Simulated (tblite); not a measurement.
Isomers of C5H14OSi3. Computed values, GFN2-xTB/tblite, gas phase, harmonic and unscaled. The method is semi-empirical: single wavenumbers can be off by several per cent or more. Modes of hydrogen on silicon can be 10 to 20 % off. One conformer each.

Electronic energies: GFN2-xTB at the same geometries; isomer energies are rough at this level and their order can be wrong.

```csv
SMILES,"electronic energy, lowest = 0 (kJ/mol)"
C#C[SiH2][Si@H](O[SiH3])C(C)C,28.1
C=C(C)[SiH2]O[SiH]1C[SiH2]C1,0.0
C#C[SiH2][SiH2]O[Si](C)(C)C,81.3
```

Task: How do GFN2-xTB zero-point energies change the relative energies?

Result: 
```
                       SMILES  ZPE (kJ/mol)  of it from modes above 1550 cm⁻¹  electronic (kJ/mol)  with ZPE, lowest = 0 (kJ/mol)  lowest mode (cm⁻¹)  rings
 C=C(C)[SiH2]O[SiH]1C[SiH2]C1         441.0                             240.0                  0.0                            0.0                  18      1
C#C[SiH2][Si@H](O[SiH3])C(C)C         431.7                             237.9                 28.1                           18.8                  8i      0
  C#C[SiH2][SiH2]O[Si](C)(C)C         436.2                             248.9                 81.3                           76.5                 13i      0
```

The zero-point energies span 9.3 kJ/mol, from `C#C[SiH2][Si@H](O[SiH3])C(C)C` to `C=C(C)[SiH2]O[SiH]1C[SiH2]C1`. Slightly imaginary modes are left out of the zero-point energy: `C#C[SiH2][Si@H](O[SiH3])C(C)C` 7.9i cm⁻¹ and `C#C[SiH2][SiH2]O[Si](C)(C)C` 12.8i cm⁻¹. The order is unchanged.

Run times: 3 timed runs behind this (GFN2-xTB harmonic vibrations; inputs of 23 atoms) took 2.6 to 2.7 s of wall time each, on one thread of Arm Neoverse N1. The hosts were shared, so the times are rough.
